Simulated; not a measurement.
Question: The mean radii <r> (bohr) of the occupied orbitals of an atom or ion are listed with their occupations. Calculated with a radial shooting solver on a logarithmic mesh with Libxc functionals: scalar-relativistic Kohn-Sham, PBEsol, spin-unpolarised, spherical densities, point nucleus.

orbital  occ.      <r>
1s          2  0.01008
2s          2  0.04237
2p          6  0.04256
3s          2   0.1106
3p          6   0.1202
3d         10   0.1108
4s          2   0.2362
4p          6   0.2648
4d         10   0.2734
4f         14   0.2602
5s          2   0.4680
5p          6   0.5419
5d         10   0.6138
6s          2   0.9703
5f         14   0.7523
6p          6    1.230
7s          1    2.626
6d          9    1.942

Name the element and its charge.

Answer: Z = 110, darmstadtium, charge 0: Ds in [Rn] 5f14 6d9 7s1. The 1s radius gives Z: for a bare nucleus <r> = (2 gamma + 1)/(2Z) with gamma = sqrt(1 - (Z/c)^2), 0.009967 bohr for Z = 110, and screening makes it slightly larger (0.01008 here). The occupations add up to 110, and the charge is Z minus that.

Cost: the run behind this took 0.3 s of wall time on one thread (processor not recorded).
